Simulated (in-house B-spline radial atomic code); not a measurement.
PBE hybrid excitations of the tennessine ion Ts⁵⁺

Method: PBE hybrid with 1 exact exchange. Computed with a B-spline radial code for spherical atoms: linear response of the closed shell [Rn] 5f14 6d10 7s2 with the functional's adiabatic kernel; scalar-relativistic (spin-free one-electron X2C), finite nucleus, no spin-orbit coupling, no double excitations, S, P, D and F terms only; shells from n = 5 respond. Only terms of natural parity with L up to 3 were computed.

The configuration is carried over from the isoelectronic series.

Spin-orbit coupling is strong here, so these LS terms don't match observed levels.

Command:
```bash
python run_td.py task.json out
```
Settings (radii: box in bohr, nucleus in fm):
```
Z                        117
electrons                112
configuration            [Rn] 5f14 6d10 7s2
hamiltonian              x2c
method                   pbeh
box_radius               16.35
exact_exchange_fraction  1
rms_radius               6.1289
intervals                69
```

Run time, properties included: 7.1 s on 1 thread of Arm Neoverse N1, with other jobs on the host.

The lowest states, in the order of their Tamm-Dancoff energies; the method's threshold (minus the highest occupied level) is 77.33 eV. Labels give the largest channel, * marks a mixed state, and oscillator strengths are full-response dipole values. Semilocal kernels can invert the small singlet-triplet splittings of Rydberg terms. Energies in eV:

| state | full response | Tamm-Dancoff | oscillator strength |
| --- | --- | --- | --- |
| 7s → 7p 3P | 21.260 | 21.486 | - |
| 7s → 7p 1P | ? | ? | ? |
| 6d → 7p 3P | 32.57 | 32.67 | - |
| 6d → 7p 3F | 32.88 | 33.05 | - |
| 6d → 7p 1F | 33.78 | 33.85 | - |
| 6d → 7p 1P | 34.65 | 34.76 | 1.6 |
| 7s → 6f 3F | 39.76 | 39.84 | - |
| 7s → 8s 3S | ? | ? | - |
| 7s → 8s 1S | 40.82 | 40.87 | - |
| 7s → 6f 1F | 40.92 | 40.98 | - |
| 7s → 7d 3D | 41.29 | 41.30 | - |
| 7s → 7d 1D | 41.69 | 41.71 | - |
| 7s → 8p 3P | 47.91 | 47.94 | - |
| 7s → 8p 1P | 48.26 | 48.27 | 0.0277 |
| 6d → 6f 3P | 49.96 | 50.02 | - |
| 6d → 6f 3F | 51.86 | 51.91 | - |
| 6d → 7d 3S | 52.37 | 52.40 | - |
| 6d → 8s 3D | 52.42 | 52.44 | - |
| 6d → 8s 1D | 52.72 | 52.73 | - |
| 6d → 6f 1F | 53.11 | 53.14 | - |
| 6d → 7d 3D | 53.88 | 53.89 | - |
| 6d → 7d 1D | 54.21 | 54.22 | - |

(1) Where does 7s → 7p 1P lie?

(2) Where does 7s → 8s 3S lie?

(3) How large is the singlet-triplet splitting of 7s → 7p (P terms) in Tamm-Dancoff?

(4) What polarisabilities and dispersion coefficient does the method give?

Results:

(1) At 24.311 eV in full response, 24.573 eV in Tamm-Dancoff, oscillator strength 1.76.

(2) At 40.07 eV in full response, 40.08 eV in Tamm-Dancoff.

(3) 3.09 eV, from the unrounded values.

(4) Dipole 5.985 bohr³, quadrupole 10.52 bohr⁵, C6 42.61 hartree·bohr⁶ for two such species.
